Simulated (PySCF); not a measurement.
Stepwise substitution at one centre (Al CH3-OH). Gas-phase values, no solvent. One relaxed conformer stands for each flexible species; it need not be the lowest. Strings in code marks are SMILES.

The S1–T1 gap (TDA) from two functionals at the same geometries (r2SCAN-D4/def2-TZVP), both in PySCF: PBE-D3(BJ)/def2-TZVP and r2SCAN-D4/def2-TZVP. Excitations are Tamm–Dancoff values on a coarser integration grid. The basis has no diffuse functions, so Rydberg states are missing or too high.

| species | r2SCAN-D4/def2-TZVP (eV) |
|---|---|
| 0 of 3 CH3 replaced by OH | 0.39 |
| 1 of 3 CH3 replaced by OH (`[CH3][Al]([CH3])[OH]` (C–Al–O–H torsion 2°)) | 0.41 |
| 2 of 3 CH3 replaced by OH (`[CH3][Al]([OH])[OH]` (O–Al–O–H torsion -1°, O–Al–O–H torsion 1°)) | 0.44 |
| 3 of 3 CH3 replaced by OH | 0.34 |

What does PBE-D3(BJ)/def2-TZVP give for each?


- 0 of 3 CH3 replaced by OH: 0.28
- 1 of 3 CH3 replaced by OH (`[CH3][Al]([CH3])[OH]` (C–Al–O–H torsion 2°)): 0.29
- 2 of 3 CH3 replaced by OH (`[CH3][Al]([OH])[OH]` (O–Al–O–H torsion -1°, O–Al–O–H torsion 1°)): 0.25
- 3 of 3 CH3 replaced by OH: 0.24
Over these rows, drawn at random from the members with no instability flagged (it was tested for open shells, ions and some series alone), PBE minus r2SCAN-D4: mean -0.13 eV, from -0.19 eV to -0.10 eV.
